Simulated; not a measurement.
VS(OH)3 (VSO₃H₃). Charge 0, multiplicity 1. Geometry relaxed at r2SCAN-D4/def2-SVP.

```xyz
8

V     0.0039    0.0216   -0.0106
S    -0.2874   -1.7841    0.8436
O    -1.5278    0.6900   -0.5382
H    -2.3653    0.2214   -0.4127
O     1.0634   -0.1339   -1.3978
H     1.4297   -0.9860   -1.6743
O     0.7355    1.1200    1.1424
H     0.9481    0.8510    2.0475
```

The restricted singlet is unstable towards broken spin symmetry in Hartree–Fock (as tested in another run); at r2SCAN-D4/def2-SVP this wasn't settled.

**Question.** Estimate the harmonic wavenumbers at RKS r2SCAN-D4/def2-SVP (unscaled). Is this a minimum?

**Answer.** 188, 188, 190, 239, 239, 262, 289, 289, 574, 580, 580, 635, 760, 815, 815, 3845, 3845, 3851 cm⁻¹. Yes, no mode is imaginary beyond noise. Zero-point energy 108.8 kJ/mol. Run time 74 s (4 threads of Arm Neoverse V1 on a shared host).
